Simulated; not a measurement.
Values are calculated unless marked as measured or tabulated.
Charge is removed step by step from the 4f down level of Cf2+, starting from [Xe] 4f(up 7, down 7) 5d10 5f10 6s2 6p6. Level of theory: scalar-relativistic Kohn-Sham, PBE, spin-polarised, spherical densities, point nucleus; open shells are filled with parallel spins first (spin-orbit coupling, left out, can overturn this in heavy ions) (a radial shooting solver on a logarithmic mesh with Libxc functionals).

\begin{tabular}{lrrr}
removed (e) & E - E(0) (eV) & eigenvalue (eV) & E minus straight line (eV) \\ \hline
0 & 0.000 & -528.88 & 0.000 \\
0.25 & 133.22 & -538.08 & -3.528 \\
0.5 & 268.76 & -547.47 & -4.735 \\
0.75 & 406.67 & -557.04 & -3.573 \\
1 & 546.99 & -566.78 & 0.000 \\
\end{tabular}

Removing the whole electron costs 546.99 eV by Delta-SCF, against 528.88 eV from minus the eigenvalue at the starting occupation. Slater's transition state (half an electron removed) gives 547.47 eV. Integrating minus the eigenvalue over the occupation (Janak's theorem) gives 547.59 eV. In this scalar-relativistic scheme the density is built from large components alone, so the theorem holds only approximately. The mean slope of the eigenvalue, de/dn, is 37.9 eV per electron.

Time and hardware: 5 timed runs behind this took 0.4 to 0.43 s of wall time each (median 0.41 s), on one thread (processor not recorded).
